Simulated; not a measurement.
Species: Cf+. Configuration: [Rn] 5f10 6d1 (not the ground configuration).

All-electron calculation, Dirac Kohn-Sham, PBE, spin-unpolarised, spherical densities, point nucleus; open shells fill j = l - 1/2 first. Program: a radial shooting solver on a logarithmic mesh with Libxc functionals.

Energy parts (eV):
total: -900939.94
kinetic: 1150925.89
electron-nucleus: -2369535.26
Hartree: 332357.38
exchange-correlation: -14687.96

Orbitals (lengths in bohr, moments of r in powers of bohr; r(max) is where P^2 peaks):
| orbital | occ. | eigenvalue (eV) | r(max) |
|---|---|---|---|
| 1s1/2 | 2 | -135458.8 | 0.007182 |
| 2s1/2 | 2 | -25926.14 | 0.04389 |
| 2p1/2 | 2 | -25035.74 | 0.03074 |
| 2p3/2 | 4 | -19762.37 | 0.04050 |
| 3s1/2 | 2 | -6676.557 | 0.1244 |
| 3p1/2 | 2 | -6274.410 | 0.1147 |
| 3p3/2 | 4 | -5039.026 | 0.1340 |
| 3d3/2 | 4 | -4423.865 | 0.1025 |
| 3d5/2 | 6 | -4183.291 | 0.1075 |
| 4s1/2 | 2 | -1765.145 | 0.2761 |
| 4p1/2 | 2 | -1581.119 | 0.2716 |
| 4p3/2 | 4 | -1248.873 | 0.3081 |
| 4d3/2 | 4 | -962.8544 | 0.2949 |
| 4d5/2 | 6 | -903.3328 | 0.3050 |
| 4f5/2 | 6 | -526.5384 | 0.2557 |
| 4f7/2 | 8 | -510.2275 | 0.2600 |
| 5s1/2 | 2 | -405.4410 | 0.5643 |
| 5p1/2 | 2 | -330.8257 | 0.5772 |
| 5p3/2 | 4 | -246.4699 | 0.6505 |
| 5d3/2 | 4 | -138.4583 | 0.6916 |
| 5d5/2 | 6 | -125.9481 | 0.7148 |
| 5f5/2 | 6 | -10.1091 | 0.8641 |
| 5f7/2 | 4 | -8.5064 | 0.8827 |
| 6s1/2 | 2 | -61.2755 | 1.189 |
| 6p1/2 | 2 | -39.5038 | 1.293 |
| 6p3/2 | 4 | -26.6895 | 1.512 |
| 6d3/2 | 1 | -6.0988 | 2.227 |
| 6d5/2 | 0 | -5.5640 | 2.395 |

The highest occupied level is 6d3/2 at -6.099 eV. Summed over all electrons, <r^2> = 66.64 bohr^2, which gives a Langevin (diamagnetic) susceptibility term of -52.8 x 10^-6 cm^3/mol.

Time and hardware: the calculation behind this needed 0.21 s (wall time) on one thread (processor not recorded).
